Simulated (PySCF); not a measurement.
Computed shifts of a molecule C6H6O, PBE/pcSseg-1 (PySCF), GIAO, gas phase, equivalent atoms averaged, in ppm (number of nuclei): ¹³C: 159.6 (1), 119.8 (1), 87.0 (1), 84.3 (1), 72.2 (1), 22.1 (1). ¹H: 7.04 (1), 5.71 (1), 5.43 (1), 3.59 (1), 3.43 (1), 1.90 (1). References: ¹³C against TMS (σ = 182.0 ppm); ¹⁷O against H2O (σ = 334.3 ppm); ¹H against TMS (σ = 31.49 ppm), references at their B3LYP-D3(BJ)/def2-TZVP geometries, non-relativistic. The structure is a stationary point at B3LYP-D3(BJ)/def2-SVP. One conformer was computed; it need not be the lowest.

### Question
Which structure fits?
A. C#C/C=C\CC=O
B. C#C[C@@H]1CC=CO1
C. C#CCC1=COC1
D. C#C[C@@H]1CCC1=O

### Answer
C, C#CCC1=COC1
